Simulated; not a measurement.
Reactions of CH6O2Si2, SMILES `O=C([SiH3])O[SiH3]`.

Gas-phase electronic energies from the program, PBE0-D4/def2-TZVP geometries. CCSD(T)/CBS is the MP2 limit (def2-TZVPP, def2-QZVPP) plus CCSD(T) − MP2 in def2-TZVPP, frozen cores. This one scheme is used for every species. DFT in def2-TZVPP. Each species was taken in one conformer, which may not be the lowest.

```tsv
reaction	CCSD(T)/CBS(def2) (eV)
`O=C([SiH3])O[SiH3]` + `N1[SiH2]P1` → `[SiH3]N1[SiH2]P1` + `O=CO[SiH3]`	-0.92
`O=C([SiH3])O[SiH3]` + `C=CCN` → `C=CCN[SiH3]` + `O=CO[SiH3]`	-0.68
`O=C([SiH3])O[SiH3]` + CH₃SH → `CS[SiH3]` + `O=CO[SiH3]`	-0.73
`O=C([SiH3])O[SiH3]` + `OB(O)Cl` → `OB(Cl)O[SiH3]` + `O=CO[SiH3]`	-1.07
`O=C([SiH3])O[SiH3]` + `OCS` → `OCS[SiH3]` + `O=CO[SiH3]`	?
`O=C([SiH3])O[SiH3]` + `OC(O)(O)O` → `OC(O)(O)O[SiH3]` + `O=CO[SiH3]`	-0.99
`O=C([SiH3])O[SiH3]` + H₂S → `O=C(S)O[SiH3]` + SiH₄	0.08
`O=C([SiH3])O[SiH3]` + NH₃ → `NC(=O)[SiH3]` + `O[SiH3]`	?
```

Q: Fill in the missing values. (Estimate.)

A: the program gave: `O=C([SiH3])O[SiH3]` + `OCS` → `OCS[SiH3]` + `O=CO[SiH3]`: -0.79 eV; `O=C([SiH3])O[SiH3]` + NH₃ → `NC(=O)[SiH3]` + `O[SiH3]`: -0.05 eV.

Largest T1 diagnostic: 0.016, for `NC(=O)[SiH3]`.

Wall times of runs on species here (3 to 14 atoms): PBE0-D4/def2-TZVPP single point (20 runs), 0.25 to 10 s each; PBE0-D4/def2-TZVP vibrational analysis (18 runs), 2.9 s to 4.2 min each. They ran on 2 to 4 threads of various AMD EPYC, Arm Neoverse and Intel Xeon processors (where recorded). Some hosts were shared with other jobs. The program was a development build.
